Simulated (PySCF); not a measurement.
The gradient vanishes at this geometry of [PH3]+.

```xyz
4

P      0.0000     0.0000     0.0000
H      1.4067     0.0000     0.0000
H     -0.7034     1.2182     0.0000
H     -0.7034    -1.2182     0.0000
```
Charge +1, spin multiplicity 2.

A frequency calculation with PBE0-D3(BJ)/def2-SVP, unrestricted, density fitting in PySCF 2.14.0 follows. What does it show?

First-order saddle, 577i cm⁻¹. Harmonic wavenumbers (cm⁻¹): 577i, 1003, 1003, 2495, 2588, 2588. The lowest imaginary mode moves mainly H2, H3, H4. Stepping along it and relaxing lowers the energy by 0.099 eV: the bonds are kept, in a shape that is pyramidal, angles summing to 341° (that point against this one: another conformation or arrangement), and the point group is then C3v (minimum). Grid noise in these wavenumbers is a few cm⁻¹. At the final point <S²> = 0.75.
